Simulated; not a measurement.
Consider the redistribution: `[SiH3]C[SiH]1CO1` + `[CH3][AlH][Cl]` → `[Cl][AlH][SiH]1CO1` + `CC[SiH3]`.

Calculated with an electronic-structure code (gas phase, PBE0-D4/def2-TZVP geometries, no zero-point term in ΔE). CBS: MP2 limit from def2 TZ/QZ plus the TZ coupled-cluster correction, frozen cores. Each species was taken in one conformer, which may not be the lowest.

`[SiH3]C[SiH]1CO1`:

Z-matrix (Å, degrees):
```
Si
C 1 1.878
H 1 1.486 2 109.8
H 1 1.488 2 110.1 3 119.5
H 1 1.486 2 110.7 3 -120.5
Si 2 1.850 1 113.6 3 -68.0
H 2 1.094 1 109.0 3 53.2
H 2 1.095 1 108.8 3 170.5
O 6 1.660 2 119.0 1 144.2
C 6 1.804 2 123.4 1 84.6
H 6 1.481 2 112.6 1 -75.0
H 10 1.089 6 121.9 2 2.9
H 10 1.088 6 122.6 2 -158.9
```

`[CH3][AlH][Cl]`:

```xyz
7

C     0.371   -0.831    0.228
Al   -0.424    0.831   -0.371
Cl   -0.490    2.476    0.941
H    -0.355   -1.648    0.167
H     0.736   -0.776    1.255
H     1.210   -1.113   -0.418
H    -1.048    1.061   -1.803
```

`[Cl][AlH][SiH]1CO1`:

Cartesian coordinates in Å:
```
Cl 1.818 1.498 -1.975
Al -0.201 1.476 -1.413
Si -0.778 -0.279 0.172
C 0.535 -0.981 1.232
O 0.137 -1.688 0.035
H -1.151 2.592 -1.999
H -2.186 -0.512 0.591
H 1.557 -0.609 1.203
H 0.270 -1.498 2.153
```

`CC[SiH3]`:

```xyz
11

C    -0.450   -0.833   -1.059
C     0.396    0.310   -0.506
Si    0.166    0.585    1.336
H    -0.294   -0.967   -2.132
H    -1.517   -0.651   -0.903
H    -0.208   -1.781   -0.571
H     0.158    1.247   -1.022
H     1.459    0.124   -0.692
H     0.535   -0.644    2.093
H    -1.258    0.902    1.639
H     1.013    1.709    1.819
```

| species | CCSD(T)/CBS(def2) energy (Eh) |
| --- | --- |
| `[SiH3]C[SiH]1CO1` | -734.23986 |
| `[CH3][AlH][Cl]` | -742.32416 |
| `[Cl][AlH][SiH]1CO1` | -1106.54327 |
| `CC[SiH3]` | -369.99568 |

Question: Work out ΔE.

Answer: ΔE = (-1106.54327) + (-369.99568) − (-734.23986) − (-742.32416) = 0.02507 Eh = +15.7 kcal/mol.

Largest T1 diagnostic among the species: 0.015.

From PBE to PBE0 (25 % exact exchange), in def2-TZVPP and without D4, ΔE moves by +1.6 kcal/mol.

Wall-clock times of runs on species here (7 to 13 atoms): PBE0-D4/def2-TZVPP single point (4 runs), 2.3 to 4.1 s each; PBE0-D4/def2-TZVP relaxation (4 runs), 8 to 59 s each; CCSD(T)/def2-TZVPP single point (4 runs), 16 s to 4.2 min each; PBE0-D4/def2-TZVP vibrational analysis (3 runs), 58 s to 2.6 min each. They ran on 2 to 4 threads of Arm Neoverse V1 (where recorded). Some hosts were shared, and the program was a development build.
